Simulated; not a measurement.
Molecular dynamics of Ge

Input file:

```yaml
crystal:
  lattice:
    - [0.0, 5.66, 5.66]
    - [5.66, 0.0, 5.66]
    - [5.66, 5.66, 0.0]
  atoms:
    - { symbol: Ge, position: [-0.05356828, -0.05491418, 0.16540574] }
    - { symbol: Ge, position: [0.1299001, 0.12983359, 0.15011115] }
    - { symbol: Ge, position: [0.01385611, 0.01509873, 0.52893631] }
    - { symbol: Ge, position: [0.08486998, 0.08223592, 0.75384176] }
    - { symbol: Ge, position: [0.0320594, 0.49762668, -0.02829713] }
    - { symbol: Ge, position: [0.12965046, 0.593406, 0.14648243] }
    - { symbol: Ge, position: [0.01444707, 0.44357816, 0.52466217] }
    - { symbol: Ge, position: [0.17672852, 0.61351881, 0.59417374] }
    - { symbol: Ge, position: [0.49748383, 0.03334388, -0.02946808] }
    - { symbol: Ge, position: [0.59565314, 0.12985834, 0.14407711] }
    - { symbol: Ge, position: [0.44480694, 0.01613966, 0.52185517] }
    - { symbol: Ge, position: [0.61374641, 0.17785411, 0.59314712] }
    - { symbol: Ge, position: [0.49749502, 0.49799408, -0.03052627] }
    - { symbol: Ge, position: [0.67054882, 0.67168332, -0.01569869] }
    - { symbol: Ge, position: [0.53975339, 0.54125423, 0.37684117] }
    - { symbol: Ge, position: [0.61431808, 0.61464671, 0.5922824] }
    - { symbol: Ge, position: [0.8101381, 0.81048885, 0.56898662] }
basis:
  ecutwfc: 420.0
kpoints:
  mp_grid: { grid: [2, 2, 2] }
hamiltonian:
  xc: pbe
  pseudopotentials: { kind: paw, paw: { folder: soft_1 } }
scf:
  occupations: { method: fermi_dirac, width: 0.05 }
  lower_state_search: "off"
md:
  timestep: 3
  n_steps: 170
  ensemble: nvt_langevin
  temperature: 1500.0
  initial_velocities: maxwell_boltzmann
  seed: 984373
  friction: 0.05
```

Run as:

```bash
$ dft run input.yaml --threads 2 --pin off --max-ram 5120MiB --backend cpu --events-out ev --progress --plain --runs-dir out
```

It starts from a relaxed structure.

Output, in part (step lines):

```
md step     0: t =     0.00 fs  T =  1411.8 K  F+E_penalty+E_count = -73009.94024631 eV  E_kin = 3.102240 eV  (11 SCF iters)
md step     1: t =     3.00 fs  T =  1709.1 K  F+E_penalty+E_count = -73009.90741537 eV  E_kin = 3.755635 eV  (7 SCF iters)
md step     2: t =     6.00 fs  T =  1272.9 K  F+E_penalty+E_count = -73009.81336624 eV  E_kin = 2.797064 eV  (7 SCF iters)
md step     3: t =     9.00 fs  T =  1255.5 K  F+E_penalty+E_count = -73009.67158987 eV  E_kin = 2.758924 eV  (7 SCF iters)
md step     4: t =    12.00 fs  T =  1153.9 K  F+E_penalty+E_count = -73009.50735494 eV  E_kin = 2.535562 eV  (7 SCF iters)
md step     5: t =    15.00 fs  T =   993.2 K  F+E_penalty+E_count = -73009.34059130 eV  E_kin = 2.182536 eV  (6 SCF iters)
md step     6: t =    18.00 fs  T =  1004.8 K  F+E_penalty+E_count = -73009.17810141 eV  E_kin = 2.207974 eV  (6 SCF iters)
md step     7: t =    21.00 fs  T =   850.8 K  F+E_penalty+E_count = -73009.04770128 eV  E_kin = 1.869642 eV  (6 SCF iters)
[... lines left out ...]
md step   169: t =   507.00 fs  T =  1710.7 K  F+E_penalty+E_count = -73007.59674075 eV  E_kin = 3.759035 eV  (6 SCF iters)
md step   170: t =   510.00 fs  T =  1545.7 K  F+E_penalty+E_count = -73007.66245335 eV  E_kin = 3.396482 eV  (7 SCF iters)
```

The steps, from the saved trajectory:

| time (fs) | T (K) | potential energy less start (eV) |
| --- | --- | --- |
| 0 | 1412 | 0.000 |
| 15 | 993 | 0.600 |
| 30 | 911 | 1.131 |
| 45 | 1037 | 1.611 |
| 60 | 1248 | 1.671 |
| 75 | 1517 | 1.790 |
| 90 | 1231 | 2.135 |
| 105 | 1711 | 1.988 |
| 120 | 1378 | 2.381 |
| 135 | 1138 | 2.683 |
| 150 | 1706 | 2.525 |
| 165 | 1231 | 2.087 |
| 180 | 1326 | 2.333 |
| 195 | 1656 | 3.151 |
| 210 | 1378 | 3.939 |
| 225 | 1591 | 3.542 |
| 240 | 1494 | 3.581 |
| 255 | 1399 | 3.803 |
| 270 | 1117 | 3.659 |
| 285 | 1666 | 3.120 |
| 300 | 1179 | 2.746 |
| 315 | 1443 | 2.453 |
| 330 | 1805 | 2.245 |
| 345 | 1180 | 2.323 |
| 360 | 1514 | 2.322 |
| 375 | 1678 | 1.704 |
| 390 | 1488 | 2.131 |
| 405 | 2658 | 1.914 |
| 420 | 1538 | 2.094 |
| 435 | 2193 | 2.650 |
| 450 | 1394 | 2.901 |
| 465 | 1191 | 2.774 |
| 480 | 1473 | 2.461 |
| 495 | 1675 | 2.166 |
| 510 | 1546 | 2.278 |

The run went to its last step. A run of 0.51 ps of so small a system gives no equilibrium averages. Limits of this set-up: coarse k mesh, a small cell, in which the defect meets its images.

Mean squared displacements from the first frame to the last, about the centre of mass: Ge 0.59 Å².

Last frame:

```xyz
17
Lattice="0.0000 5.6600 5.6600 5.6600 0.0000 5.6600 5.6600 5.6600 0.0000" Properties=species:S:1:pos:R:3
Ge 0.537 0.430 -0.415
Ge 1.660 1.764 1.115
Ge 2.861 3.745 0.291
Ge 5.580 3.662 0.289
Ge 2.837 0.349 2.671
Ge 3.769 1.208 4.670
Ge 5.287 2.090 2.509
Ge 6.708 4.912 4.122
Ge 0.403 2.741 2.923
Ge 1.702 4.527 3.765
Ge 4.315 4.976 2.826
Ge 4.477 7.018 4.459
Ge 2.640 2.905 5.795
Ge 3.606 3.749 8.007
Ge 5.350 5.612 6.446
Ge 8.064 6.144 6.557
Ge 7.967 7.260 9.017
```

Run time: 33 min on 2 threads of Arm Neoverse V1, on a shared host, peak memory 1.2 GiB.
